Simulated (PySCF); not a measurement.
Geometry (Å), atoms numbered from 1 in this order:
```xyz
10

F    -0.7252   -1.4300   -0.6291
C    -1.0763   -0.1769   -0.2518
F    -1.7056   -0.2728    0.9417
C     0.1443    0.6934   -0.1392
As    1.4653   -0.0345    1.1633
H    -1.8071    0.2035   -0.9891
H     0.5984    0.8152   -1.1319
H    -0.1635    1.6861    0.2210
H     2.0900   -1.0222    0.1842
H     2.5034    1.0321    0.8237
```

Geometry: PBE0-D3(BJ)/def2-SVP; GIAO shifts from PySCF, gas phase, non-relativistic, averaged over equivalent atoms.

At PBE0/pcSseg-1 (134 basis functions, of the order of 20 core-seconds):
| atoms | δ (ppm) |
| --- | --- |
| F1/F3 | -125.6 |
| C2 | 117.4 |
| C4 | 23.5 |
| As5 | 176.8 |
| H6 | 6.14 |
| H9/H10 | 3.10 |
| H7/H8 | 1.91 |

Shifts are taken against calculated references (same method and geometry level): CFCl3 for ¹⁹F (σref 177.25); TMS for ¹³C (σref 184.41) and ¹H (σref 31.27); ⁷⁵As (σref 1910.42) vs AsH3.

Predict the values at HF/pcSseg-2 on the same geometry.

## Answers


| atoms | δ at HF/pcSseg-2 | change |
| --- | --- | --- |
| F1/F3 | -97.7 | +27.9 |
| C2 | 106.7 | -10.7 |
| C4 | 20.7 | -2.8 |
| As5 | 155.2 | -21.6 |
| H6 | 5.59 | -0.55 |
| H9/H10 | 3.10 | +0.00 |
| H7/H8 | 1.75 | -0.16 |

Scale: ¹⁹F (σref 245.28) vs CFCl3; TMS for ¹³C (σref 191.47), ¹H (σref 31.68); AsH3 for ⁷⁵As (σref 1971.27) (reference shieldings calculated alike).

The largest change is at F1/F3 (fluorine of a CF2 group). Cost: 277 basis functions, roughly 27 core-seconds.

Relativistic effects, spin–orbit coupling among them, are left out; they matter for As and for the light atoms bonded to it. Unscaled 19F shifts against computed CFCl3 carry errors that often reach 10 to 50 ppm.
